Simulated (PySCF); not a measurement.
Computed properties of Al2(mu-F)2(H)4 (Al₂F₂H₄), SMILES [F][AlH2].[F][AlH2] (of the two monomers; the molecule is their bridged dimer), neutral, multiplicity 1

Al2(mu-F)2(H)4 (Al₂F₂H₄), SMILES [F][AlH2].[F][AlH2] (of the two monomers; the molecule is their bridged dimer), neutral, multiplicity 1. Geometry optimised at r2SCAN-D4/def2-SVP. The isomer is the one that the SMILES or the coordinates give; other isomers of the formula were not compared. Other conformers were not sampled. All values are computed for the isolated molecule unless a solvent is named; none is compared with measurement here.

**Structure.** The optimised structure has D2h symmetry. All 18 harmonic modes at r2SCAN-D4/def2-SVP (PySCF) are real, so it is a minimum.

**Vibrations.** The strongest infrared lines (harmonic, unscaled, degenerate partners summed) lie at 741 cm⁻¹ (604 km/mol, H 76 %, Al 19 %), 752 cm⁻¹ (546 km/mol, H 96 %), 2000 cm⁻¹ (504 km/mol, H 94 %). The softest mode is at 121 cm⁻¹ and the zero-point energy is 22.1 kcal/mol.

**Electronic structure.** HF/def2-TZVP (PySCF) places the frontier levels at -11.93 and 1.96 eV, a gap of 13.89 eV, and gives a dipole moment of 0.00 D and a mean polarisability of 45.3 bohr³.

**Excitations.** TDA-CAM-B3LYP/def2-SVPD (PySCF) has S1 at 6.80 eV (182 nm, f = 0.000, dark); the most intense of the 10 singlets computed lies at 9.39 eV (f = 0.61). T1 (TDA) is at 6.27 eV, 0.53 eV under S1. No vertical singlet excitation falls in the visible range (under 3.1 eV).

**NMR.** GIAO shifts at B3LYP/pcSseg-1 (PySCF) (non-relativistic, atoms alike by connectivity averaged): ¹H at 4.6 ppm against TMS; ¹⁹F at -194.3 ppm against CFCl3.
